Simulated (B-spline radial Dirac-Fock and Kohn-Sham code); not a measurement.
Method: Dirac-Fock orbitals of the configuration average with a finite nucleus. Computed with an atomic code on a B-spline grid.

Question: This computed X-ray form factor belongs to an atom or ion in its tabulated ground configuration. Which?

```tsv
sin θ/λ (Å⁻¹)	f₀
0.05	6.000
0.25	5.992
0.4	5.980
0.8	5.921
1.1	5.852
1.4	5.764
1.6	5.695
1.8	5.617
3	5.027
```

Answer: Rn⁸⁰⁺, with 6 electrons in [He] 2s2 2p2. f₀ tends to the number of electrons as s goes to zero, which the first rows give only roughly, and the rate of fall reflects the nuclear charge, 86.

Question: This computed X-ray form factor belongs to an atom or ion in its tabulated ground configuration. Which?

```
sin θ/λ (Å⁻¹)      f₀
         0.15  61.221
          0.2  59.905
          0.3  56.440
         0.35  54.398
          0.6  43.127
          0.8  34.910
          3.5   7.836
            4   6.469
            5   5.012
```

Answer: Au¹⁶⁺, with 63 electrons in [Kr] 4d10 4f14 5s2 5p1. f₀ tends to the number of electrons as s goes to zero, which the first rows give only roughly, and the rate of fall reflects the nuclear charge, 79.

Question: This computed X-ray form factor belongs to an atom or ion in its tabulated ground configuration. Which?

| sin θ/λ (Å⁻¹) | f₀ |
| --- | --- |
| 0.05 | 16.994 |
| 0.1 | 16.975 |
| 0.7 | 15.860 |
| 1.1 | 14.406 |
| 1.6 | 12.253 |
| 3 | 7.481 |
| 4 | 5.881 |
| 5 | 4.874 |
| 6 | 3.985 |

Answer: Ta⁵⁶⁺, with 17 electrons in [Ne] 3s2 3p5. f₀ tends to the number of electrons as s goes to zero, which the first rows give only roughly, and the rate of fall reflects the nuclear charge, 73.
